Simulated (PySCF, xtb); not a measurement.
C3H5N2, charge +1. Atoms are numbered in the order given.

```xyz
10

C      0.0000     0.6843     0.9759
C      0.0000    -0.6843     0.9759
N      0.0000    -1.0735    -0.3469
C      0.0000     0.0000    -1.1422
N      0.0000     1.0735    -0.3469
H      0.0000     1.3991     1.7959
H      0.0000    -1.3991     1.7959
H      0.0000    -2.0370    -0.6804
H      0.0000     0.0000    -2.2312
H      0.0000     2.0370    -0.6804
```
Charge +1, spin multiplicity 1.

Coordinates come from a r2SCAN-D4/def2-SVP optimisation. The isomer is the one that the SMILES or the coordinates give; other isomers of the formula were not compared.

Method: C-PCM-PBE0/def2-SVP in PySCF.

The values are the electrostatic part of the solvation free energy, E(continuum) − E(gas) at the gas-phase geometry, in a cavity of scaled van der Waals radii (PySCF's table); cavitation and dispersion terms are not included. In vacuum the orbital gap is 7.20 eV.

Computed values in water (ε = 78.36), N,N-dimethylformamide (ε = 37.22), chloroform (ε = 4.71):
```
solvent                    ε  ΔG(elec) (kcal/mol)  gap (eV)
---------------------  -----  -------------------  --------
water                  78.36                -62.1      7.36
N,N-dimethylformamide  37.22                -61.2      7.36
chloroform              4.71                -49.4      7.32
```

For comparison, GFN2-xTB/ALPB(water) (xtb, at the GFN2-xTB geometry, all terms of that model) gives -60.9 kcal/mol.
